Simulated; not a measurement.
Consider the ligand exchange at the Si–N bond: `N[SiH](Cl)Cl` + `OC(F)(F)F` → `FC(F)(F)O[SiH](Cl)Cl` + NH₃.

Calculated with an electronic-structure code (gas phase, PBE0-D4/def2-TZVP geometries, no zero-point term in ΔE). CCSD(T)/CBS adds triple-zeta CCSD(T) − MP2 to the extrapolated MP2 energy (def2 sets, frozen cores). This one scheme is used for every species. DFT in def2-TZVPP. B3LYP here is the variant with VWN-RPA as its local correlation; programs differ in this. Each species was taken in one conformer, which may not be the lowest.

```
             level  ΔE (eV)
           PBE0-D4    -0.20
          B3LYP-D4    -0.27
           ωB97X-V    -0.25
             B3LYP    -0.21
SCS-MP2/def2-TZVPP    -0.27
   CCSD/def2-TZVPP    -0.26
CCSD(T)/def2-TZVPP    -0.27
      HF/CBS(def2)    -0.25
```

Question: What does CCSD(T)/CBS give? (An estimate is asked.)

Answer: The calculation gave: -0.27 eV. The listed levels differ from it by 0.07, 0.00, 0.02, 0.06, 0.00, 0.01, 0.00, 0.02 eV.

Largest T1 diagnostic among the species: 0.011.

The D4 term adds −0.06 eV with B3LYP and −0.04 eV with PBE0; it sums over pairs of atoms, weighted by their polarisabilities, and B3LYP, whose exchange is more repulsive, gets the larger term.

CCSD(T)/CBS has its own doubt, a few kJ/mol and more with outer-core shells, so smaller differences from it don't rank the levels.

Wall-clock times of runs on species here (4 to 9 atoms): PBE0-D4/def2-TZVPP single point (4 runs), 0.46 to 3.2 s each on 2 threads, plus one NVIDIA H100 GPU for one of the runs; PBE0-D4/def2-TZVP vibrational analysis (3 runs), 7.5 to 90 s each on 2 threads. The processor was AMD EPYC 7R13 (where recorded). Some hosts and some GPUs were shared, and the program was a development build.
